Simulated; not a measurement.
`[CH3][AlH][CH2][TeH]`. The species carries charge 0 and has multiplicity 1. Correlated methods include outer-core shells of Te, which these sets cover unevenly. Te: def2 effective core potential.

Z-matrix (Å, degrees):
```
C
Al 1 1.955
H 1 1.093 2 111.8
H 1 1.093 2 112.4 3 121.5
H 1 1.096 2 110.4 3 -118.7
C 2 1.957 1 120.3 3 -137.0
Te 2 2.864 1 110.6 3 -82.3
H 2 1.589 1 123.9 3 48.2
H 6 1.091 2 118.4 1 -163.6
H 6 1.088 2 124.9 1 -16.0
H 7 1.658 2 88.1 1 -15.5
```

Problem. Give the diagnostics of a CCSD(T)/def2-TZVPP run (frozen core). (Estimate.)

Solution. The calculation gave: T1 = 0.0108, largest single amplitude 0.014, largest double 0.029, (T) share of the correlation energy 3.2 %, 10 CCSD cycles. The RHF solution is stable towards an unrestricted one. T1 lies under the customary mark of 0.02 for closed shells.
